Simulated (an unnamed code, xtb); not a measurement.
Breaking the N3–H4 bond in H3NSe (SMILES N[SeH]) (multiplicity 1 held, fragments rigid). Energies count from the point at 1.012 Å.
Geometry at that point (charge 0, multiplicity 1):
| atom | x (Å) | y (Å) | z (Å) |
|---|---|---|---|
| Se | -0.0430 | 0.3156 | 0.2326 |
| H | -1.2669 | 0.7729 | -0.4779 |
| N | 0.3666 | -1.2273 | -0.7248 |
| H | 0.5479 | -1.0107 | -1.6964 |
| H | -0.3858 | -1.9010 | -0.6611 |

R- and RO- levels are restricted; in cc, def2 and unpolarised 6-31G sets they are followed outwards from rest. U- levels take the lowest unrestricted solution at each point, which mixes spins at long bonds. Active spaces are followed from a long bond inwards. Levels need not reach the same state.

Correlated levels freeze the cores. Filled d and f shells under p-block atoms count as core.

Codes used: unnamed code (Gaussian orbitals); xtb for the GFN methods.  The GFN methods have no spin term and hold the electronic entropy of 300 K.

```
level                                energy at R = 3.238 Å (kcal/mol)
-----------------------------------  --------------------------------
GFN2-xTB                                                       109.07
R-HF/cc-pVDZ                                                   195.21
U-HF/cc-pVDZ                                                    80.12
R-MP2/cc-pVDZ                                                  129.02
U-MP2/cc-pVDZ                                                  105.36
R-SCS-MP2/cc-pVDZ                                                   …
U-SCS-MP2/cc-pVDZ                                              105.37
R-CCSD(T)/cc-pVDZ                                               90.69
FIC-MRCISD+Q on CASSCF(2,2)/cc-pVDZ                                 …
```

At this distance restricted coupled cluster has broken down: the R-CCSD(T) value comes out too low, which is a failure of the method on a closed-shell reference and not the bond's true energy.

Question: Fill in the missing entries.

Answer: 
- R-SCS-MP2/cc-pVDZ, energy at R = 3.238 Å (kcal/mol): 121.36
- FIC-MRCISD+Q on CASSCF(2,2)/cc-pVDZ, energy at R = 3.238 Å (kcal/mol): 101.62

Doubts at one or more of the structures used: a restricted determinant that unrestricted orbitals would lower (R-HF/cc-pVDZ, R-MP2/cc-pVDZ, R-SCS-MP2/cc-pVDZ, R-CCSD(T)/cc-pVDZ); a spin-contaminated determinant (U-HF/cc-pVDZ, U-MP2/cc-pVDZ, U-SCS-MP2/cc-pVDZ); other coupled-cluster roots lie near (R-CCSD(T)/cc-pVDZ); T1 above 0.05 (R-CCSD(T)/cc-pVDZ).

The unnamed code is a quantum-chemistry and plane-wave program.
